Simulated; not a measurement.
Values are calculated unless marked as measured or tabulated.
The gold ion Au14+, configuration [Kr] 4d10 4f14 5s2 5p3 (the NIST ground configuration). Code: a radial shooting solver on a logarithmic mesh with Libxc functionals. Model: Dirac Kohn-Sham, PW91, spin-unpolarised, spherical densities, finite nucleus; open shells are shared between the two j in proportion to 2j + 1; Fermi nuclear charge, rms radius 5.4371 fm.

Normalised radial functions P(r) = r R(r) (large component), r in bohr:

```
   r/bohr * 4f5/2 (the largest magnitude, 1.48, reaches the edge; | marks zero)
  0.00165 *
 0.002165 *
 0.002865 *
 0.003761 *
 0.004936 *
 0.006479 *
 0.008505 *
  0.01116 *
  0.01465 *
  0.01923 *
  0.02525 *
  0.03314 *
  0.04349 |*
  0.05755 | *
  0.07554 |    *
  0.09915 |        *
   0.1301 |                *
   0.1708 |                           *
   0.2242 |                                        *
   0.2943 |                                                   *
   0.3863 |                                                      *
   0.5071 |                                                *
   0.6656 |                                   *
   0.8806 |                   *
    1.156 |        *
    1.517 |  *
    1.991 *
    2.614 *
    3.431 *
```

4f5/2: eigenvalue -358.65 eV, 0 radial nodes, <r> = 0.480 bohr, 90 % of the charge inside 0.761 bohr.

Time and hardware: the calculation behind this took 0.23 s of wall time on one thread (processor not recorded).
